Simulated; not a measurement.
Reactions of BGeH₅S (`B[S][GeH3]`).

Program: an electronic-structure code. Geometries: PBE0-D4/def2-TZVP. ΔE: electronic, gas phase. CBS: MP2 limit from def2 TZ/QZ plus the TZ coupled-cluster correction, frozen cores. This one scheme is used for every species. Double bonds are as drawn, so ΔE can hold a change between cis and trans. Functionals use def2-TZVPP. B3LYP here is the variant with VWN-RPA as its local correlation; programs differ in this. For Ge, Se outer-core shells are correlated without core-valence functions, which leaves a few kJ/mol of doubt a bond. Scalar relativity is left out up to krypton. Each species was taken in one conformer, which may not be the lowest.

```tsv
reaction	B3LYP-D4 (kJ/mol)	PBE-D4 (kJ/mol)	CCSD(T)/CBS(def2) (kJ/mol)
`B[S][GeH3]` + `C=C[Si](N)(F)OC` → `NB[S][GeH3]` + `C=C[SiH](F)OC`	-43	-48	-41
`B[S][GeH3]` + `O[SiH](O)F` → `O[SiH](F)[O][GeH3]` + `BS`	-2	10	1
`B[S][GeH3]` + `[SiH3]N[SiH2]Cl` → `BN([SiH3])[SiH2]Cl` + `[SH][GeH3]`	-25	-18	-24
`B[S][GeH3]` + `[CH3][Al]([CH3])[NH2]` → `B[NH][Al]([CH3])[CH3]` + `[SH][GeH3]`	-38	-31	-35
`B[S][GeH3]` + `N=CBO` → `OB/C=[N]/[GeH3]` + `BS`	52	57	55
`B[S][GeH3]` + H₂Se → `[GeH3][SeH]` + `BS`	-17	-16	-16
`B[S][GeH3]` + `[CH2]1[NH][AlH]1` → `B[N]1[CH2][AlH]1` + `[SH][GeH3]`	-48	-39	-42
`B[S][GeH3]` + `C=C/C=C\F` → `F/C=[CH]/[GeH3]` + `BSC=C`	75	72	69
`B[S][GeH3]` + `FCF` → `F[CH](F)[GeH3]` + `BS`	78	75	81
`B[S][GeH3]` + `BO` → `O[BH][GeH3]` + `BS`	52	45	50
```

Largest T1 diagnostic: 0.015, for `BS`.

Wall times of runs on species here (3 to 15 atoms): PBE-D4/def2-TZVPP single point (25 runs), 0.5 to 7 s each on 2 to 4 threads, plus one NVIDIA H100 GPU for 2 of the runs; PBE0-D4/def2-TZVP vibrational analysis (19 runs), 4.5 s to 2.8 min each on 2 to 4 threads. They ran on various AMD EPYC, Arm Neoverse and Intel Xeon processors (where recorded). Some hosts and some GPUs were shared with other jobs. The program was a development build.
